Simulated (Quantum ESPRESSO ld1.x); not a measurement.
Species: neutral radium. Configuration: [Rn] 7s1 5f1 (not the ground configuration). Calculated with ld1.x of Quantum ESPRESSO 7.5: scalar-relativistic Kohn-Sham, LDA (Slater exchange, Perdew-Wang correlation), spin-polarised, spherical densities, point nucleus; open shells are filled with parallel spins first. Some entries of the table are withheld. Estimate them.

| orbital | occ. | eigenvalue (hartree) | <1/r> (bohr^-1) |
|---|---|---|---|
| 1s up | 1 | -3828.11 | 113.7 |
| 1s down | 1 | -3828.11 | 113.7 |
| 2s up | 1 | -703.647 | 26.75 |
| 2s down | 1 | -703.647 | 26.75 |
| 2p up | 3 | -592.850 | 22.82 |
| 2p down | 3 | -592.850 | 22.82 |
| 3s up | 1 | -174.606 | 9.887 |
| 3s down | 1 | -174.606 | 9.887 |
| 3p up | 3 | -143.500 | 8.769 |
| 3p down | 3 | -143.499 | 8.769 |
| 3d up | 5 | -114.682 | 8.179 |
| 3d down | 5 | -114.682 | 8.179 |
| 4s up | 1 | -42.8834 | 4.297 |
| 4s down | 1 | -42.8831 | 4.297 |
| 4p up | 3 | -32.7082 | 3.814 |
| 4p down | 3 | -32.7079 | 3.814 |
| 4d up | 5 | -21.8610 | 3.443 |
| 4d down | 5 | -21.8607 | 3.443 |
| 4f up | 7 | -10.1284 | 3.087 |
| 4f down | 7 | -10.1280 | 3.087 |
| 5s up | 1 | -9.01691 | 1.897 |
| 5s down | 1 | -9.01607 | 1.897 |
| 5p up | 3 | -5.96861 | 1.636 |
| 5p down | 3 | -5.96749 | 1.636 |
| 5d up | 5 | -2.64861 | 1.322 |
| 5d down | 5 | -2.64695 | 1.323 |
| 6s up | 1 | -1.39840 | 0.7814 |
| 6s down | 1 | -1.39523 | 0.7821 |
| 6p up | 3 | (1) | (2) |
| 6p down | 3 | (3) | (4) |
| 7s up | 1 | -0.20989 | (5) |
| 7s down | 0 | -0.18632 | (6) |
| 5f up | 1 | -0.01373 | 0.1303 |

Answer. 
(1) 6p up eigenvalue (hartree): -0.71965
(2) 6p up <1/r> (bohr^-1): 0.6132
(3) 6p down eigenvalue (hartree): -0.71384
(4) 6p down <1/r> (bohr^-1): 0.6163
(5) 7s up <1/r> (bohr^-1): 0.2869
(6) 7s down <1/r> (bohr^-1): 0.2865

The run behind this took 2.7 s (wall time) on one thread (processor not recorded).
